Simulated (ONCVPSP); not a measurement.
Before and after: ONCV potential for polonium (Po)

- Element: polonium (Po)
- Generator: ONCVPSP 4.0.1
- Type: optimised norm-conserving Vanderbilt (ONCV)
- Functional: PBE
- Relativity: fully relativistic
- Frozen core: [Kr] 4d10 4f14
- Valence charge: 24
- Reference configuration: 5s2 5p6 5d10 6s2 6p4
- Partial waves: 5s+6s: rc 1.30 bohr, ncon 4, nbas 7, qcut 10.5 1/bohr, 2 projectors; 5p+6p: rc 1.30 bohr, ncon 3, nbas 8, qcut 10 1/bohr, 2 projectors; 5d: rc 1.55 bohr, ncon 4, nbas 9, qcut 8.4 1/bohr, 2 projectors, debl 1.5 Ha; f scattering state at 0.2 Ha: rc 1.45 bohr, ncon 4, nbas 7, qcut 7.6 1/bohr, 2 projectors, debl 2.1 Ha
- Local potential: polynomial inside 1.05 bohr (lpopt 4, dvloc0 4 Ha)
- Core correction: Teter function fitted to the true core (icmod 2), fcfact 0.5

Open shells are filled in proportion to 2j + 1.

Change: core correction none.

Cutoffs: the cutoffs (Ha) at which the residual kinetic energy of the hardest occupied pseudo-wave falls to 1 and 0.1 mHa per electron; they do not see the model core or the augmentation charge, which bear on the density cutoff. Errors are all-electron minus pseudo energies relative to the spin-unpolarised reference configuration.

Question: How do hardness, ghosts and transferability respond?

Answer: The potential gets neither clearly harder nor softer (40 Ha and 47 Ha → 40 Ha and 47 Ha); both files keep a bound ghost (f); of the 4 tests that both files solve, the error grows in 2 and shrinks in 0 by more than 15 % and 0.3 meV (median size 0.8 → 1.3 meV).

| quantity | base | changed |
| --- | --- | --- |
| cutoff, loose | 40 Ha | 40 Ha |
| cutoff, tight | 47 Ha | 47 Ha |
| bound ghosts | f7/2 | f7/2 |
| GHOST(+) flags under 300 eV | none | none |
| error for 5s2 5p6 5d10 6s2 6p3, meV [ΔE 9.39 eV] | +0.5 | +0.5 |
| error for 5s2 5p6 5d10 6s2 6p2, meV [ΔE 26.58 eV] | +1.1 | +1.2 |
| error for 5s2 5p6 5d10 6s2 6p1, meV [ΔE 52.33 eV] | +1.3 | +1.7 |
| error for 5s2 5p6 5d10 6s2 6p0, meV [ΔE 87.22 eV] | +0.1 | +1.5 |
| s: phases at 1.32 bohr within 0.05 rad from the reference energy up to (Ha; the scan ends near 5) | to the end of the scan | to the end of the scan |
| p3/2: phases at 1.32 bohr within 0.05 rad from the reference energy up to (Ha; the scan ends near 5) | to the end of the scan | to the end of the scan |
| p1/2: phases at 1.32 bohr within 0.05 rad from the reference energy up to (Ha; the scan ends near 5) | 2.3 | 2.3 |
| d5/2: phases at 1.57 bohr within 0.05 rad from the reference energy up to (Ha; the scan ends near 5) | to the end of the scan | to the end of the scan |
| d3/2: phases at 1.57 bohr within 0.05 rad from the reference energy up to (Ha; the scan ends near 5) | to the end of the scan | to the end of the scan |
| f7/2: phases at 1.47 bohr within 0.05 rad from the reference energy up to (Ha; the scan ends near 5) | to the end of the scan | to the end of the scan |
| f5/2: phases at 1.47 bohr within 0.05 rad from the reference energy up to (Ha; the scan ends near 5) | n/a | n/a |

 A true bound ghost makes a file unfit for plane-wave use even where its test errors are small: the radial tests pick states by their node count and pass the ghost by.

The phases are scanned on a grid, which can step over a narrow ghost, so a range of agreement may be shorter than given.

Time and hardware: of two timed runs behind this, the shorter took 6.4 s of wall time and the longer 6.6 s, on one thread (processor not recorded).
